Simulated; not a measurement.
Results at the PBE0-D4/def2-TZVP geometry: HOMO energy (B3LYP/def2-TZVPP) -9.52 eV; LUMO energy (ωB97M-V/def2-TZVPP) 2.94 eV; HOMO–LUMO gap (PBE/def2-TZVPP) 8.70 eV.

Each molecule was computed in one conformer, which needn't be the lowest.

Task: Which molecule gave them?
A. `CCOC(F)F`
B. `CC(F)OC(F)F`
C. `C/C=C/C(F)F`
D. `FCOCC(F)F`

Result: B. The others give `C/C=C/C(F)F`: -7.63, 1.96, 5.48; `FCOCC(F)F`: -8.53, 3.03, 7.66; `CCOC(F)F`: -8.56, 2.62, 7.54.

B3LYP here is the variant with VWN-RPA as its local correlation; programs differ in this.

Wall-clock times of runs on species here: PBE0-D4/def2-TZVP vibrational analysis (2 runs), 2.9 to 3.2 min each. They ran on 4 threads of Arm Neoverse V1 (where recorded). Some shared hosts; development build.
